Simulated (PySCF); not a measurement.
**Reproducing measurements on CBrCl3**

**Experimental background.**

From Wang, Chong, Molecules 2025, 30, 2887 (The role of exchange energy in modeling core-electron binding energies of strongly polar bonds), for the gas: C 1s binding energy of C2 295.91 eV.

The runs below try to reproduce these values; the comparison stands at the end.

CBrCl3.
SMILES with atom numbers: `[Cl:1][C:2]([Cl:3])([Cl:4])[Br:5]`

Cartesian coordinates in Å at the PBE0-D3(BJ)/def2-TZVP level; atoms count from 1:
```
atom  x, y, z in Å
Cl1   -0.941    1.437   -0.412
C2    -0.016   -0.013   -0.042
Cl3    1.074   -0.375   -1.374
Cl4   -1.111   -1.366    0.212
Br5    1.023    0.285    1.575
```

Runs made with PySCF (gas phase, on this PBE0-D3(BJ)/def2-TZVP geometry; non-relativistic but for the core-level run):

```
                                                                          level                            job  basis functions
delta-SCF UKS SCAN, pcX-3 on the ionised atom, pcseg-2 elsewhere, spin-free X2C  ΔSCF core ionisation, 3 holes              240
```

Results beside the measurements:

**Core binding energies.** Delta-SCF UKS SCAN, pcX-3 on the ionised atom, pcseg-2 elsewhere, spin-free X2C in PySCF 2.14.0.

```csv
level and atom,computed (eV),measured (eV),computed − measured (eV)
"C 1s, C2",296.20,295.91,+0.29
```

Sources, in the order of the opening: Wang, Chong, Molecules 2025, 30, 2887 (The role of exchange energy in modeling core-electron binding energies of strongly polar bonds). The computed values are vertical, without vibrational structure; measured positions hang on the energy calibration. 

The geometry is computed, not the measured one. Where a level misses, the cause wasn't examined.

Run time: the PySCF run behind this (5 atoms in its input) took 13 s (wall time) on 2 threads of AMD EPYC 7R43, with a peak memory of 0.91 GiB. The host was shared with other jobs, which can slow a run.
